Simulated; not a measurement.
Isolated molecules relaxed with PBE0-D4/def2-TZVP; ΔE leaves out vibrations. CCSD(T)/CBS adds triple-zeta CCSD(T) − MP2 to the extrapolated MP2 energy (def2 sets, frozen cores). This one scheme is used for every species. Functionals use def2-TZVPP. B3LYP here is the variant with VWN-RPA as its local correlation; programs differ in this. Each species was taken in one conformer, which may not be the lowest.

Consider the formal hydrolysis of the Al–C bond: `[OH][AlH][CH2]O[SiH2]F` + H₂O → `[OH][AlH][OH]` + `CO[SiH2]F`.

`[OH][AlH][CH2]O[SiH2]F`:

```xyz
12

O    -1.782    0.423   -1.736
Al   -1.887    0.313   -0.049
C    -0.262    0.560    1.057
O     0.943    0.644    0.277
Si    1.747   -0.659   -0.258
F     2.386   -1.481    0.952
H    -0.969    0.610   -2.202
H    -3.316    0.060    0.573
H    -0.346    1.507    1.605
H    -0.163   -0.204    1.840
H     2.835   -0.172   -1.126
H     0.816   -1.601   -0.932
```

H₂O:

```xyz
3

O     0.253   -0.109    0.275
H     0.101   -0.526   -0.576
H    -0.354    0.634    0.300
```

`[OH][AlH][OH]`:

Cartesian coordinates in Å:
```
O -1.450 0.132 0.397
Al 0.178 -0.325 0.449
O 1.322 0.103 -0.722
H -1.871 0.660 -0.278
H 0.656 -1.198 1.657
H 1.166 0.628 -1.503
```

`CO[SiH2]F`:

Cartesian coordinates in Å:
```
C -1.141 0.065 -0.766
O -0.029 -0.691 -0.333
Si 1.091 -0.184 0.725
F 2.010 0.957 0.087
H -0.853 0.746 -1.571
H -1.898 -0.625 -1.142
H -1.576 0.649 0.053
H 1.946 -1.345 1.032
H 0.449 0.428 1.914
```

(1) Is it downhill or uphill in electronic energy at CCSD(T)/CBS, and by how much? (Estimate.)

(2) What do these levels give: r2SCAN-D4, B3LYP-D4, B2PLYP, PBE, B3LYP, HF/def2-TZVPP, SCS-MP2/def2-TZVPP, CCSD/def2-TZVPP, CCSD(T)/def2-TZVPP, MP2/def2-QZVPP, SCS-MP2/def2-QZVPP, MP2/CBS(def2)? (Best estimate.)

Largest T1 diagnostic among the species: 0.013.

Answers

(1) The program gave: Downhill: ΔE = -38.5 kcal/mol.

(2) The program gave: r2SCAN-D4 -38.9, B3LYP-D4 -38.7, B2PLYP -40.8, PBE -37.0, B3LYP -40.7, HF/def2-TZVPP -44.0, SCS-MP2/def2-TZVPP -40.8, CCSD/def2-TZVPP -39.8, CCSD(T)/def2-TZVPP -39.1, MP2/def2-QZVPP -39.9, SCS-MP2/def2-QZVPP -40.6, MP2/CBS(def2) -39.6 kcal/mol.

From PBE to PBE0 (25 % exact exchange), in def2-TZVPP and without D4, ΔE moves by −1.0 kcal/mol. In def2-TZVPP, CCSD(T) changes the Hartree–Fock value by +5.0 kcal/mol (the triples alone add +0.8 kcal/mol) and MP2 changes it by +3.9 kcal/mol.

Wall times of runs on species here (3 to 12 atoms): PBE0-D4/def2-TZVPP single point (4 runs), 0.2 to 3.1 s each on 2 to 4 threads, plus one NVIDIA H100 GPU for one of the runs; r2SCAN-D4/def2-TZVPP single point (4 runs), 0.45 to 6 s each on 2 to 4 threads, plus one NVIDIA H100 GPU for one of the runs; CCSD(T)/def2-QZVPP single point (2 runs), 1.4 to 23 s each on 2 to 4 threads; PBE0-D4/def2-TZVP relaxation (4 runs), 0.8 to 45 s each on 2 to 4 threads, plus one NVIDIA H100 GPU for one of the runs. They ran on AMD EPYC 7R13 or Intel Xeon 6975P-C (where recorded). Some hosts and some GPUs were shared, and the program was a development build.
